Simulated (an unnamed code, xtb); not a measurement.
Relative energy of two isomers of C3H10O2Si

Structure X is `CCC[SiH](O)O`, a singlet and structure Y is `CC[Si](C)(O)O`, a singlet. Both are isolated molecules in the gas phase, relaxed with r2SCAN-D4/def2-SVP; the shapes shown needn't be the lowest conformers.

X (Å):

```tsv
atom	x (Å)	y (Å)	z (Å)
C	1.1456	0.2496	-1.8511
C	-0.0287	-0.4657	-1.1917
C	-0.3833	0.0947	0.1910
O	-3.1755	-0.7689	-0.0021
O	-2.1237	0.1325	2.3984
Si	-1.8427	-0.7378	1.0038
H	2.0549	0.1725	-1.2323
H	0.9312	1.3228	-1.9865
H	1.3770	-0.1740	-2.8415
H	-0.9175	-0.4093	-1.8464
H	0.1994	-1.5442	-1.1042
H	0.4851	0.0223	0.8729
H	-0.6057	1.1778	0.1221
H	-1.6110	-2.1790	1.3010
H	-3.4450	0.0824	-0.3677
H	-2.7994	-0.2186	2.9902
```

Y (Å):

```xyz
16

C     0.3893   -1.5221    0.7785
C    -0.1438   -0.0942    0.9322
C    -0.3882    0.4941   -2.1311
O    -1.7647    1.9872   -0.0110
O    -2.5323   -0.5769   -0.6921
Si   -1.2403    0.4676   -0.4746
H     0.9898   -1.8365    1.6475
H     1.0305   -1.6211   -0.1130
H    -0.4342   -2.2457    0.6624
H    -0.7236    0.0053    1.8693
H     0.6883    0.6266    1.0334
H    -1.0758    0.8270   -2.9260
H     0.4802    1.1720   -2.1258
H    -0.0352   -0.5119   -2.4095
H    -2.3097    2.4561   -0.6538
H    -3.0790   -0.7232    0.0891
```

Energies in hartree; the thermal terms are from r2SCAN-D4/def2-SVP harmonic frequencies (ideal gas, rigid rotor, one conformer each, 298.15 K, 1 atm) and include the zero-point energy:

```
                              X           Y
E, CCSD(T)/def2-SVP  −558.887837  −558.902140
    E, MP2/def2-SVP  −558.800447  −558.815723
  E, MP2/def2-TZVPP  −559.464342  −559.483206
  zero-point energy     0.130817     0.130521
       H(298 K) − E     0.140804     0.141138
       G(298 K) − E     0.097099     0.096724
```

Question: Correct the CCSD(T) difference for the basis set by the MP2 change, then work out ΔE, ΔE₀, ΔH and ΔG for X → Y in kcal/mol (1 Eh = 627.51 kcal/mol) and the equilibrium ratio [Y]/[X].

Answer: 1. Differences Y − X: CCSD(T) −0.014303, MP2 in the small set −0.015276, MP2 in the large set −0.018864 Eh.
2. ΔE = −0.014303 + (−0.018864 − (−0.015276)) = −0.017891 Eh = −11.23 kcal/mol.
3. ΔE₀ = ΔE + ΔZPE = −0.017891 + (−0.000296) Eh = −11.41 kcal/mol.
4. ΔH = ΔE + (+0.000334) Eh = −11.02 kcal/mol.
5. ΔG = ΔE + (−0.000375) Eh = −11.46 kcal/mol, so ΔS = (ΔH − ΔG)/T = +6.2 J/(mol K).
6. kT = 0.9442 mEh, so K = [Y]/[X] = exp(−ΔG/kT) = exp(+19.35) ≈ 2.5 × 10^8.

Structure Y is favoured at this temperature. An error of 1 kcal/mol in ΔG would change K by a factor of 5.4. GFN2-xTB gave ΔE the other sign. Mirror images and further conformers aren't counted.

As drawn, Y has 1 C–Si, 1 C–H in place of 1 C–C, 1 Si–H.

Other levels gave ΔE = +8.6 (GFN2-xTB); −12.7 (HF/STO-3G, GFN2-xTB geometries); −11.8 (r2SCAN-D4/def2-SVP//GFN2-xTB); −11.5 (r2SCAN-D4/def2-SVP); −9.5 (HF/def2-SVP); −9.6 (MP2/def2-SVP); −9.0 (CCSD(T)/def2-SVP) kcal/mol. The correlated steps freeze 10 core orbitals. Programs: unnamed code, xtb 6.7.1.

Wall-clock times with 16 atoms in the input: unnamed code (12 runs), 1.9 s to 10 min each. They ran on 2 threads of Intel Xeon at 2.5 GHz (Skylake/Cascade Lake). Each time covers all that its run computed. The hosts were shared with other jobs. The unnamed code was a development build.
